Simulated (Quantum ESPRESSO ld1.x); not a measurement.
Values are calculated unless marked as measured or tabulated.
The aim is the californium ion Cf3+ in [Rn] 5f9. What will ld1.x (Quantum ESPRESSO 7.5) do with this input?

```
 &input
    zed=98.0,
    iswitch=1,
    rel=1,
    dft='PW',
    config='[Cd] 5f9',
    prefix='ld1',
    max_out_wfc=37,
    file_charge='ld1.rho',
 /
```

Answer. Refused. The program stops in el_config with "wrong core: Cd": the cores known are He, Ne, Ar, Kr, Xe, Hg and Rn.

Output (excerpt):

```
     Program LD1 v.7.5 starts

 %%%%%%%%%%%%%%%%%%%%%%%%%%%%%%%%%%%%%%%%%%%%%%%%%%%%%%%%%%%%%%%%%%%%%%%%%%%%%%
     Error in routine el_config (1):
     wrong core: Cd
 %%%%%%%%%%%%%%%%%%%%%%%%%%%%%%%%%%%%%%%%%%%%%%%%%%%%%%%%%%%%%%%%%%%%%%%%%%%%%%

     stopping ...
```

Run on one thread of a shared host, so times are rough (Intel(R) Xeon(R) Processor @ 2.60GHz): 0.5 s of CPU time, 0.52 s wall, peak memory 26 MiB.
